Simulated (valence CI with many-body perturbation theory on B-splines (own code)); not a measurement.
Values are calculated unless marked as measured or tabulated.
## Level structure of Rg VIII

Level of theory: valence CI with perturbative core correlation (CI+MBPT): four valence electrons over a frozen Dirac-Fock core [Rn] 5f14, radial functions for each j: 7 s, 7 p, 8 d, 6 f, 4 g, 1 h, with the one-electron correlation potential Σ1, the two-electron term Σ2, the three-electron term Σ3, Breit, model QED; selected CI, second order for the rest, scaled by the run's own slope (own B-spline code, finite nucleus).

No measured levels were compared; by estimate terms of the open shell hold to 2 to 4 % of their energy, and close levels can change places; different configurations can be misplaced against each other by 1,000 to 8,000 cm⁻¹. Only levels of the ground parity were solved; by the run's estimate the other parity begins above the list, which can be wrong where configurations are misplaced. The start configuration was taken from a lighter ion of the sequence.

Levels 1 to 35 of 35, with energies above the lowest level, (6d3/2^4) J=0. "Leading %" is the weight of the configuration and term that name the level; weights of strongly mixed levels are sums over their largest components and can fall short, so below about 35 % the name and the second component can differ from the true leading terms, or belong to a minority configuration. In the jj column 3d3/2^4 stands for four electrons in 3d with j = 3/2.

```tsv
No.	Configuration	Term	J	E (eV)	Leading %	Second component	g	Leading jj
1	6d4	3P	0	0.000	56	33 % 6d4 5D		6d3/2^4 (95 %)
2	6d4	5D	1	2.966	64	35 % 6d4 3P	1.500	6d3/2^3 6d5/2 (96 %)
3	6d4	5D	2	4.311	55	13 % 6d4 3F	1.298	6d3/2^3 6d5/2 (79 %)
4	6d4	3F	4	4.507	30	22 % 6d4 3H	1.104	6d3/2^3 6d5/2 (95 %)
5	6d4	5D	3	4.828	34	26 % 6d4 3F	1.205	6d3/2^3 6d5/2 (82 %)
6	6d4	5D	0	7.050	62	19 % 6d4 3P		6d3/2^2 6d5/2^2 (92 %)
7	6d4	5D	2	7.269	34	26 % 6d4 3F	1.138	6d3/2^2 6d5/2^2 (83 %)
8	6d4	3H	4	7.427	40	40 % 6d4 5D	1.155	6d3/2^2 6d5/2^2 (93 %)
9	6d4	5D	3	7.592	43	41 % 6d4 3G	1.115	6d3/2^2 6d5/2^2 (82 %)
10	6d4	3P	1	8.181	46	30 % 6d4 3D	1.182	6d3/2^2 6d5/2^2 (86 %)
11	6d4	3H	5	8.189	69	30 % 6d4 3G	1.084	6d3/2^2 6d5/2^2 (99 %)
12	6d4	3H	6	8.624	53	47 % 6d4 1I	1.088	6d3/2^2 6d5/2^2 (97 %)
13	6d4	3D	2	8.867	36	32 % 6d4 3P	1.149	6d3/2^2 6d5/2^2 (88 %)
14	6d4	3F	3	8.965	44	29 % 6d4 3D	1.115	6d3/2^2 6d5/2^2 (90 %)
15	6d4	3G	4	9.053	58	35 % 6d4 1G	1.033	6d3/2^2 6d5/2^2 (95 %)
16	6d4	3F	2	10.212	46	27 % 6d4 3P	0.997	6d3/2^2 6d5/2^2 (83 %)
17	6d4	3F	4	10.693	55	22 % 6d4 5D	1.234	6d3/2^2 6d5/2^2 (67 %)
18	6d3 7s	5F	1	11.645	56	24 % 6d3 7s 3D	0.349	6d3/2^3 7s (69 %)
19	6d4	3F	3	11.661	44	21 % 6d4 5D	1.153	6d3/2 6d5/2^3 (91 %)
20	6d4	3P	2	11.703	38	23 % 6d4 1D	1.222	6d3/2^2 6d5/2^2 (64 %)
21	6d4	1G	4	11.845	34	25 % 6d4 3F	1.115	6d3/2 6d5/2^3 (65 %)
22	6d4	3D	1	12.281	57	15 % 6d4 3P	0.743	6d3/2 6d5/2^3 (73 %)
23	6d4	3G	5	12.326	67	30 % 6d4 3H	1.149	6d3/2 6d5/2^3 (96 %)
24	6d4	1I	6	12.598	53	46 % 6d4 3H	1.078	6d3/2 6d5/2^3 (97 %)
25	6d4	3P	0	12.636	53	40 % 6d4 1S		6d3/2 6d5/2^3 (54 %)
26	6d3 7s	5F	2	12.652	43	17 % 6d3 7s 3D	1.105	6d3/2^3 7s (62 %)
27	6d4	3F	2	13.025	54	31 % 6d4 3P	1.009	6d3/2 6d5/2^3 (74 %)
28	6d4	1F	3	13.314	40	32 % 6d4 3D	1.090	6d3/2 6d5/2^3 (90 %)
29	6d4	3P	1	14.570	80	8 % 6d3 7s 3P	1.462	6d3/2 6d5/2^3 (85 %)
30	6d4	3F	3	14.761	66	20 % 6d4 1F	1.076	6d3/2 6d5/2^3 (91 %)
31	6d4	1S	0	14.883	66	27 % 6d4 3P		6d3/2^2 6d5/2^2 (48 %)
32	6d4	1G	4	14.930	62	20 % 6d4 3F	1.052	6d3/2 6d5/2^3 (84 %)
33	6d3 7s	5F	3	14.941	78	8 % 6d3 7s 3D	1.227	6d3/2^2 6d5/2 7s (87 %)
34	6d4	1D	2	15.192	55	24 % 6d4 3P	1.117	6d3/2 6d5/2^3 (59 %)
35	6d3 7s	5F	2	15.382	36	26 % 6d3 7s 5P	1.318	6d3/2^2 6d5/2 7s (81 %)
```

Where two levels of one J and parity lie close, their mixing, g and order are uncertain.

The ionisation energy to 6d3 4F_3/2 of the next ion comes out as 101.53 eV. All 35 levels together are meant to be complete up to 15.486 eV.

Time and hardware: the calculation behind this took 1.8 min of wall time on one thread of Arm Neoverse V2. The host was shared, so the time is rough.
